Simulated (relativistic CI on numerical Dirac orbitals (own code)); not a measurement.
## Energy levels of Pa32+

These numbers are calculated, not measured: Dirac-Coulomb-Breit CI, separate exchange-only KLI orbitals for each configuration, model QED (radiative potential, 1s self-energy scaled to tabulated hydrogen-like ionisation energies), unscaled Slater integrals (own radial code, finite nucleus).

Configurations in the expansion (outside the closed core [Ar] 3d10): 4s²4p⁶4d¹⁰4f¹³, 4s²4p⁶4d¹⁰4f¹²5s, 4s²4p⁶4d⁹4f¹⁴, 4s²4p⁶4d¹⁰4f¹¹5s², 4s²4p⁶4d¹⁰4f¹²5p, 4s²4p⁶4d¹⁰4f¹¹5s5p, 4s²4p⁶4d¹⁰4f¹¹5p², 4s²4p⁶4d¹⁰4f¹²5d, 4s²4p⁵4d¹⁰4f¹⁴, 4s²4p⁶4d¹⁰4f¹¹5s5d, 4s²4p⁶4d⁹4f¹²5s², 4s4p⁶4d¹⁰4f¹⁴, 4s²4p⁶4d¹⁰4f¹²6s, 4s²4p⁶4d⁹4f¹³5p, 4s²4p⁶4d⁸4f¹⁴5s, 4s²4p⁶4d¹⁰4f¹²5g. Levels of other configurations are missing.

| No. | Configuration | Term | J | E (cm⁻¹) | % | Next component (%) | Landé g | Lifetime (s) |
| --- | --- | --- | --- | --- | --- | --- | --- | --- |
| 41 | 4s²4p⁶4d¹⁰4f¹²5p | ⁴G° | 5/2 | 1966035 | 28 | 26 ²D° | 1.051 | 2.39e-11 |
| 42 | 4s²4p⁶4d¹⁰4f¹²5p | ²K° | 13/2 | 1973966 | 72 | 26 ²I° | 0.971 | 2.50e-11 |
| 43 | 4s²4p⁶4d¹⁰4f¹²5p | ²H° | 11/2 | 1979265 | 63 | 33 ²I° | 1.036 | 2.34e-11 |
| 44 | 4s²4p⁶4d¹⁰4f¹²5p | ⁴P° | 1/2 | 1985459 | 54 | 27 ⁴D° | 1.805 | 2.42e-11 |
| 45 | 4s²4p⁶4d¹⁰4f¹²5p | ⁴I° | 9/2 | 1994249 | 47 | 37 ²H° | 0.851 | 2.49e-11 |
| 46 | 4s²4p⁶4d¹⁰4f¹²5p | ⁴D° | 3/2 | 1996701 | 48 | 30 ²P° | 1.242 | 2.35e-11 |
| 47 | 4s²4p⁶4d¹⁰4f¹²5p | ²G° | 7/2 | 2009663 | 41 | 26 ⁴H° | 0.900 | 2.28e-11 |
| 48 | 4s²4p⁶4d¹⁰4f¹²5p | ²F° | 5/2 | 2041225 | 44 | 21 ²D° | 0.953 | 2.42e-11 |
| 49 | 4s²4p⁶4d¹⁰4f¹²5p | ²D° | 3/2 | 2048883 | 38 | 26 ²P° | 1.061 | 2.30e-11 |
| 50 | 4s²4p⁶4d¹⁰4f¹²5p | ²P° | 1/2 | 2145857 | 77 | 16 ⁴D° | 0.662 | 2.30e-11 |
| 51 | 4s²4p⁶4d¹⁰4f¹²5p | ⁴I° | 15/2 | 2391848 | 96 | 4 ²K° | 1.190 | 2.78e-12 |
| 52 | 4s²4p⁶4d¹⁰4f¹²5p | ⁴G° | 11/2 | 2403294 | 47 | 43 ²H° | 1.171 | 2.73e-12 |
| 53 | 4s²4p⁶4d¹⁰4f¹²5p | ²G° | 9/2 | 2403565 | 62 | 27 ⁴G° | 1.122 | 2.70e-12 |
| 54 | 4s²4p⁶4d¹⁰4f¹²5p | ⁴H° | 13/2 | 2415798 | 68 | 29 ²I° | 1.176 | 2.64e-12 |
| 55 | 4s²4p⁶4d¹⁰4f¹²5p | ²G° | 9/2 | 2416330 | 45 | 40 ⁴F° | 1.173 | 2.70e-12 |
| 56 | 4s²4p⁶4d¹⁰4f¹²5p | ²F° | 7/2 | 2419630 | 47 | 24 ⁴D° | 1.147 | 2.70e-12 |
| 57 | 4s²4p⁶4d¹⁰4f¹²5p | ²F° | 5/2 | 2423594 | 42 | 38 ²D° | 1.014 | 2.66e-12 |
| 58 | 4s²4p⁶4d¹⁰4f¹²5p | ⁴G° | 11/2 | 2427233 | 46 | 44 ²H° | 1.164 | 2.63e-12 |
| 59 | 4s²4p⁶4d¹⁰4f¹²5p | ²D° | 5/2 | 2454023 | 47 | 20 ²F° | 1.136 | 2.71e-12 |
| 60 | 4s²4p⁶4d¹⁰4f¹²5p | ²P° | 3/2 | 2461536 | 39 | 23 ²D° | 1.106 | 2.69e-12 |
| 61 | 4s²4p⁶4d¹⁰4f¹²5p | ²F° | 7/2 | 2470889 | 45 | 19 ⁴D° | 1.138 | 2.65e-12 |
| 62 | 4s²4p⁶4d¹⁰4f¹²5p | ⁴G° | 7/2 | 2476303 | 54 | 28 ²G° | 1.003 | 2.71e-12 |
| 63 | 4s²4p⁶4d¹⁰4f¹²5p | ²P° | 1/2 | 2477928 | 53 | 35 ⁴D° | 0.595 | 2.57e-12 |
| 64 | 4s²4p⁶4d¹⁰4f¹²5p | ⁴I° | 13/2 | 2478274 | 69 | 28 ²I° | 1.099 | 2.78e-12 |
| 65 | 4s²4p⁶4d¹⁰4f¹²5p | ⁴G° | 9/2 | 2485620 | 38 | 26 ⁴H° | 1.056 | 2.71e-12 |
| 66 | 4s²4p⁶4d¹⁰4f¹²5p | ⁴H° | 11/2 | 2496078 | 40 | 26 ²H° | 1.100 | 2.67e-12 |
| 67 | 4s²4p⁶4d¹⁰4f¹²5p | ²I° | 11/2 | 2500235 | 38 | 25 ⁴G° | 1.073 | 2.71e-12 |
| 68 | 4s²4p⁶4d¹⁰4f¹²5p | ⁴G° | 5/2 | 2500316 | 39 | 25 ²D° | 0.927 | 2.68e-12 |
| 69 | 4s²4p⁶4d¹⁰4f¹²5p | ⁴D° | 5/2 | 2503142 | 40 | 35 ²F° | 1.099 | 2.72e-12 |
| 70 | 4s²4p⁶4d¹⁰4f¹²5p | ²G° | 7/2 | 2503548 | 35 | 21 ⁴F° | 1.059 | 2.66e-12 |
| 71 | 4s²4p⁶4d¹⁰4f¹²5p | ²H° | 9/2 | 2504060 | 31 | 28 ²G° | 1.073 | 2.67e-12 |
| 72 | 4s²4p⁶4d¹⁰4f¹²5p | ²F° | 7/2 | 2504338 | 32 | 26 ⁴F° | 1.059 | 2.70e-12 |
| 73 | 4s²4p⁶4d¹⁰4f¹²5p | ²D° | 3/2 | 2513813 | 53 | 24 ⁴D° | 0.835 | 2.65e-12 |
| 74 | 4s²4p⁶4d¹⁰4f¹²5p | ⁴G° | 9/2 | 2515233 | 51 | 35 ²G° | 1.114 | 2.64e-12 |
| 75 | 4s²4p⁶4d¹⁰4f¹²5p | ⁴P° | 5/2 | 2537199 | 43 | 17 ²F° | 1.230 | 2.71e-12 |
| 76 | 4s²4p⁶4d¹⁰4f¹²5p | ²P° | 3/2 | 2539974 | 30 | 20 ⁴D° | 1.364 | 2.60e-12 |
| 77 | 4s²4p⁶4d¹⁰4f¹²5p | ²H° | 9/2 | 2541445 | 89 | 6 ²G° | 0.917 | 2.72e-12 |
| 78 | 4s²4p⁶4d¹⁰4f¹²5p | ²K° | 15/2 | 2542978 | 96 | 4 ⁴I° | 1.068 | 2.83e-12 |
| 79 | 4s²4p⁶4d¹⁰4f¹²5p | ²P° | 1/2 | 2545834 | 49 | 40 ⁴D° | 0.526 | 2.73e-12 |
| 80 | 4s²4p⁶4d¹⁰4f¹²5p | ⁴D° | 3/2 | 2550118 | 30 | 25 ²P° | 1.123 | 2.66e-12 |
| 81 | 4s²4p⁶4d¹⁰4f¹²5p | ⁴D° | 7/2 | 2552730 | 50 | 30 ²G° | 1.183 | 2.64e-12 |
| 82 | 4s²4p⁶4d¹⁰4f¹²5p | ⁴G° | 5/2 | 2569290 | 47 | 34 ²F° | 0.794 | 2.70e-12 |
| 83 | 4s²4p⁶4d¹⁰4f¹²5p | ²I° | 11/2 | 2571845 | 60 | 32 ²H° | 0.979 | 2.64e-12 |
| 84 | 4s²4p⁶4d¹⁰4f¹²5p | ²S° | 1/2 | 2579504 | 37 | 29 ⁴P° | 1.628 | 2.62e-12 |
| 85 | 4s²4p⁶4d¹⁰4f¹²5p | ²I° | 11/2 | 2579561 | 41 | 35 ²H° | 1.006 | 2.70e-12 |
| 86 | 4s²4p⁶4d¹⁰4f¹²5p | ⁴H° | 7/2 | 2580172 | 41 | 27 ²G° | 0.862 | 2.66e-12 |
| 87 | 4s²4p⁶4d¹⁰4f¹²5p | ²I° | 13/2 | 2580821 | 73 | 24 ²K° | 1.041 | 2.59e-12 |
| 88 | 4s²4p⁶4d¹⁰4f¹²5p | ⁴D° | 5/2 | 2581803 | 59 | 29 ²D° | 1.294 | 2.60e-12 |
| 89 | 4s²4p⁶4d¹⁰4f¹²5p | ²H° | 9/2 | 2590776 | 38 | 22 ⁴H° | 0.942 | 2.64e-12 |
| 90 | 4s²4p⁶4d¹⁰4f¹²5p | ⁴S° | 3/2 | 2592224 | 38 | 35 ²D° | 1.423 | 2.57e-12 |
| 91 | 4s²4p⁶4d¹⁰4f¹²5p | ²D° | 5/2 | 2618469 | 42 | 27 ²F° | 1.069 | 2.68e-12 |
| 92 | 4s²4p⁶4d¹⁰4f¹²5p | ²P° | 3/2 | 2619612 | 43 | 25 ²D° | 1.146 | 2.70e-12 |
| 93 | 4s²4p⁶4d¹⁰4f¹¹5s² | ⁴I° | 15/2 | 2631606 | 84 | 14 ²K° | 1.174 | 2.75e-06 |
| 94 | 4s²4p⁶4d¹⁰4f¹²5p | ²F° | 7/2 | 2632909 | 47 | 22 ⁴D° | 1.139 | 2.63e-12 |
| 95 | 4s²4p⁶4d¹⁰4f¹²5p | ²P° | 1/2 | 2645371 | 58 | 24 ⁴D° | 0.749 | 2.55e-12 |
| 96 | 4s²4p⁶4d¹⁰4f¹¹5s² | ²G° | 9/2 | 2668150 | 44 | 36 ⁴F° | 1.144 | 4.45e-07 |
| 97 | 4s²4p⁶4d¹⁰4f¹¹5s² | ²H° | 11/2 | 2679114 | 53 | 31 ⁴G° | 1.122 | 2.90e-07 |
| 98 | 4s²4p⁶4d¹⁰4f¹¹5s² | ²P° | 3/2 | 2690655 | 37 | 33 ²D° | 1.218 | 1.42e-07 |
| 99 | 4s²4p⁶4d¹⁰4f¹¹5s² | ⁴I° | 13/2 | 2710202 | 95 | 4 ²K° | 1.095 | 9.07e-06 |
| 100 | 4s²4p⁶4d¹⁰4f¹¹5s² | ²D° | 5/2 | 2726707 | 55 | 24 ⁴F° | 1.139 | 1.11e-07 |
| 101 | 4s²4p⁶4d¹⁰4f¹²5p | ²P° | 3/2 | 2732390 | 71 | 11 ²D° | 1.319 | 2.59e-12 |
| 102 | 4s²4p⁶4d¹⁰4f¹¹5s² | ²H° | 9/2 | 2742147 | 36 | 34 ⁴F° | 1.010 | 4.92e-07 |
| 103 | 4s²4p⁶4d¹⁰4f¹¹5s² | ⁴F° | 7/2 | 2745602 | 37 | 33 ²F° | 1.177 | 6.50e-07 |
| 104 | 4s²4p⁶4d¹⁰4f¹¹5s² | ⁴G° | 11/2 | 2750959 | 47 | 37 ⁴I° | 1.124 | 1.98e-06 |
| 105 | 4s²4p⁶4d¹⁰4f¹¹5s² | ⁴F° | 7/2 | 2756560 | 40 | 39 ²G° | 1.065 | 8.02e-07 |
| 106 | 4s²4p⁶4d¹⁰4f¹¹5s² | ⁴S° | 3/2 | 2760785 | 48 | 25 ⁴F° | 1.289 | 4.13e-07 |
| 107 | 4s²4p⁶4d¹⁰4f¹¹5s² | ²K° | 15/2 | 2762953 | 68 | 17 ²L° | 1.059 | 1.61e-06 |
| 108 | 4s²4p⁶4d¹⁰4f¹¹5s² | ⁴G° | 9/2 | 2774285 | 67 | 16 ⁴F° | 1.163 | 1.31e-06 |
| 109 | 4s²4p⁶4d¹⁰4f¹¹5s² | ²D° | 5/2 | 2785659 | 44 | 29 ⁴F° | 1.163 | 4.15e-07 |
| 110 | 4s²4p⁶4d¹⁰4f¹¹5s² | ²P° | 1/2 | 2793016 | 82 | 18 ⁴D° | 0.541 | 8.04e-08 |

Energies count from the lowest computed level; ° marks odd parity; lifetimes are radiative, by E1, M1, E2, M2 decay to levels of this space only.

The mean weight of the leading LS term, summed over parents, in these 70 levels is 51 %, and that of the leading jj configuration (from the same eigenvectors) 93 %, so jj coupling describes them better and the LS labels are nominal.

At this charge energies of transitions that change n are usually good to better than 1 %, and those within a shell (Δn = 0) to a few per cent.

LS names give the leading component of a level, which can be under half, so a name can repeat, a term be missing and a line seem to break the LS rules.

The calculation behind this took 3.1 s of wall time on one thread (processor not recorded).
